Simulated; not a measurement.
All-electron atom: Md in [Rn] 5f11 7s1.5 7p2.5 (fractional occupations, a model configuration).

All-electron calculation, scalar-relativistic Kohn-Sham, PBE, spin-polarised, spherical densities, finite nucleus; open shells are filled with parallel spins first (spin-orbit coupling, left out, can overturn this in heavy ions); Fermi nuclear charge, rms radius 5.89 fm (estimated from 0.836 A^(1/3) + 0.57 fm). Program: a radial shooting solver on a logarithmic mesh with Libxc functionals.

Energy parts (eV):
part                       energy
total                  -968931.36
kinetic                1190495.38
electron-nucleus      -2498455.35
Hartree                 354267.58
exchange-correlation    -15238.97

Orbitals (lengths in bohr, moments of r in powers of bohr; r(max) is where P^2 peaks; r(90%) holds 90 % of the orbital's charge):
| orbital | occ. | eigenvalue (eV) | r(max) | r(90%) |
|---|---|---|---|---|
| 1s up | 1 | -146227.5 | 0.006776 | 0.0221 |
| 1s down | 1 | -146227.5 | 0.006776 | 0.0221 |
| 2s up | 1 | -28387.92 | 0.04154 | 0.0777 |
| 2s down | 1 | -28387.90 | 0.04154 | 0.0777 |
| 2p up | 3 | -22715.49 | 0.03660 | 0.0779 |
| 2p down | 3 | -22715.46 | 0.03660 | 0.0779 |
| 3s up | 1 | -7387.405 | 0.1184 | 0.189 |
| 3s down | 1 | -7386.916 | 0.1184 | 0.189 |
| 3p up | 3 | -5845.427 | 0.1237 | 0.202 |
| 3p down | 3 | -5844.902 | 0.1237 | 0.202 |
| 3d up | 5 | -4695.470 | 0.1016 | 0.190 |
| 3d down | 5 | -4695.051 | 0.1016 | 0.190 |
| 4s up | 1 | -1992.079 | 0.2626 | 0.393 |
| 4s down | 1 | -1991.762 | 0.2627 | 0.393 |
| 4p up | 3 | -1490.320 | 0.2854 | 0.433 |
| 4p down | 3 | -1490.057 | 0.2855 | 0.433 |
| 4d up | 5 | -1052.103 | 0.2879 | 0.457 |
| 4d down | 5 | -1051.806 | 0.2879 | 0.457 |
| 4f up | 7 | -611.9176 | 0.2458 | 0.459 |
| 4f down | 7 | -611.4468 | 0.2458 | 0.459 |
| 5s up | 1 | -473.1378 | 0.5333 | 0.783 |
| 5s down | 1 | -471.7064 | 0.5330 | 0.782 |
| 5p up | 3 | -311.7259 | 0.5982 | 0.896 |
| 5p down | 3 | -309.9293 | 0.5977 | 0.895 |
| 5d up | 5 | -160.7008 | 0.6654 | 1.05 |
| 5d down | 5 | -158.6578 | 0.6646 | 1.05 |
| 6s up | 1 | -77.4448 | 1.106 | 1.70 |
| 6s down | 1 | -75.7033 | 1.108 | 1.71 |
| 6p up | 3 | -38.3901 | 1.336 | 2.16 |
| 6p down | 3 | -37.1159 | 1.342 | 2.17 |
| 5f up | 7 | -22.5306 | 0.7942 | 1.57 |
| 5f down | 4 | -20.5364 | 0.7937 | 1.59 |
| 7s up | 1 | -9.1915 | 2.773 | 4.54 |
| 7s down | 0.5 | -7.8135 | 2.719 | 4.50 |
| 7p up | 2.5 | -3.5682 | 3.778 | 6.35 |
| 7p down | 0 | -2.0227 | 3.805 | 6.65 |

The highest occupied level is 7p up at -3.568 eV. The density falls to 0.001 e/bohr^3 at r = 5.64 bohr. Spin moment in Bohr magnetons: 6.

The run behind this needed 0.37 s (wall time) on one thread (processor not recorded).
